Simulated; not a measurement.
Reactions of CH7BFGeN (`B[NH][GeH]([CH3])[F]`).

Gas-phase electronic energies from the program, PBE0-D4/def2-TZVP geometries. CCSD(T)/CBS is the MP2 limit (def2-TZVPP, def2-QZVPP) plus CCSD(T) − MP2 in def2-TZVPP, frozen cores. This one scheme is used for every species, atoms too. DFT in def2-TZVPP. No spin–orbit coupling; open shells (•) take unrestricted orbitals. Spin–orbit coupling would lower the free atoms: a little for B, C, F; clearly for Ge. Bonds to Ge, Se are less sure, by a few kJ/mol each and by 10 to 20 or more in all where they break to atoms, as the def2 sets lack core-valence functions. Scalar relativity is left out up to krypton. One conformer a species, not always the lowest.

```csv
reaction,ωB97X-V (eV),HF/CBS(def2) (eV),ωB97M-V (eV)
`B[NH][GeH]([CH3])[F]` + `C1N[SiH2]1` → `BN1C[SiH2]1` + `[CH3][GeH]([NH2])[F]`,-0.05,-0.08,-0.04
`B[NH][GeH]([CH3])[F]` + `FCF` → `BC(F)F` + `[CH3][GeH]([NH2])[F]`,1.64,1.65,1.66
`B[NH][GeH]([CH3])[F]` + `FC([SiH3])S` → `BSC(F)[SiH3]` + `[CH3][GeH]([NH2])[F]`,0.47,0.55,0.49
`B[NH][GeH]([CH3])[F]` + `CO[SiH2][SiH3]` → `[CH3][GeH]([F])[SiH3]` + `BN[SiH2]OC`,-0.49,-0.55,-0.56
`B[NH][GeH]([CH3])[F]` → B• + C• + F• + Ge• + 7 H• + N•,45.03,33.26,44.88
`B[NH][GeH]([CH3])[F]` → `C[N]([GeH3])BF`,0.13,0.15,0.12
`B[NH][GeH]([CH3])[F]` + H₂Se → `[CH3][GeH]([F])[SeH]` + `BN`,-0.48,-0.44,-0.50
`B[NH][GeH]([CH3])[F]` + `CC(O)[SeH]` → `[CH3][GeH]([F])[SeH]` + `BNC(C)O`,-0.68,-0.70,-0.68
`B[NH][GeH]([CH3])[F]` → `B[N]([GeH3])CF`,2.06,2.16,2.10
`B[NH][GeH]([CH3])[F]` + `N=C=O` → `[CH3][GeH]([F])[N]=C=O` + `BN`,-0.44,-0.56,-0.43
```

Q: Give the CCSD(T)/CBS values in the same order. (Estimate.)

A: Computed: -0.03, 1.69, 0.46, -0.52, 44.85, 0.15, -0.48, -0.63, 2.17, -0.41 eV.

Largest T1 diagnostic: 0.018, for `N=C=O`.

Wall-clock times of runs on species here (3 to 13 atoms): PBE0-D4/def2-TZVPP single point (20 runs), 0.45 to 4.1 s each; wB97M-V/def2-TZVPP single point (20 runs), 1.6 to 16 s each; PBE0-D4/def2-TZVP relaxation (20 runs), 2.4 s to 2.7 min each; CCSD(T)/def2-TZVPP single point (20 runs), 1.4 s to 6.4 min each. They ran on 2 to 4 threads of various AMD EPYC, Arm Neoverse and Intel Xeon processors (where recorded). Some hosts were shared with other jobs. The program was a development build.
